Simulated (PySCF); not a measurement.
From one molecule to another.

First species: CH₇NPSi (charge +1).
SMILES: `[SiH2]([PH3+])N=C`

Second species: C3H5Cl2NSi.
Bonds: N1–C2 (triple), C2–Si3, Si3–C4, C4–C5, C5–Cl6, C5–Cl7. Hydrogens: H8, H9 on Si3; H10, H11 on C4; H12 on C5.

Levels: CAM-B3LYP/def2-SVPD for HOMO energy, LUMO energy, HOMO–LUMO gap, static isotropic polarisability and electronic spatial extent ⟨r²⟩ about the centre of nuclear charge; TDDFT CAM-B3LYP/def2-SVPD for lowest singlet excitation; TDA CAM-B3LYP/def2-SVPD for lowest triplet excitation (Tamm–Dancoff); GFN2-xTB for rotational constant A and rotational constant C. Geometries: GFN2-xTB. Each species is one conformer at its optimised geometry, gas phase, non-relativistic unless stated. Electronic properties by PySCF.

The conformers computed, where there is a choice (atom-mapped SMILES and torsion angles):
- `[CH2:1]=[N:2][SiH2:3][PH3+:4]`: C1–N2–Si3–P4 -179°
- `[N:1]#[C:2][SiH2:3][CH2:4][CH:5]([Cl:6])[Cl:7]`: C2–Si3–C4–C5 43°, Si3–C4–C5–Cl6 54°

Question: Which of the two has the higher HOMO energy, and by how much?

Answer: The second: -10.30 eV against -13.04 eV, a difference of 2.74 eV.

Question: Which has the higher S1 energy?

Answer: The second: 7.02 eV against 3.90 eV, a difference of 3.12 eV.

Question: Which of the two has the higher static isotropic polarisability, and by how much?

Answer: The second: 91.1 au against 66.5 au, a difference of 24.6 au.

Question: Which of the two has the higher LUMO energy, and by how much?

Answer: The second: 0.25 eV against -4.58 eV, a difference of 4.83 eV.

Question: Which has the higher HOMO–LUMO gap?

Answer: The second: 10.55 eV against 8.46 eV, a difference of 2.09 eV.

Question: Which of the two has the higher T1 energy, and by how much?

Answer: The second: 6.00 eV against 3.39 eV, a difference of 2.61 eV.

Question: Which of the two has the higher rotational constant C, and by how much?

Answer: The first: 1.821 GHz against 0.785 GHz, a difference of 1.036 GHz.

Question: Which of the two has the higher rotational constant A, and by how much?

Answer: The first: 9.199 GHz against 2.230 GHz, a difference of 6.969 GHz.

On the first: The principal polarisabilities are 50.5, 63.3 and 85.7 au; their mean is the isotropic value. The polarisability is 9.86 Å³ as a volume (1 au = 0.148185 Å³), or 1.39 au for each of the 48 electrons.

On the second: No computed singlet falls in the visible range (750 to 380 nm, 1.65 to 3.26 eV); S1 lies 3.76 eV above its blue end. The polarisability is 13.50 Å³ as a volume (1 au = 0.148185 Å³), or 1.17 au for each of the 78 electrons.

Run times: of two timed runs behind this (TDDFT CAM-B3LYP/def2-SVPD; inputs of 11 to 12 atoms), the shorter took 13 s of wall time and the longer 88 s, on one thread of Arm Neoverse N1 or Arm Neoverse V1. The hosts were shared with other jobs.
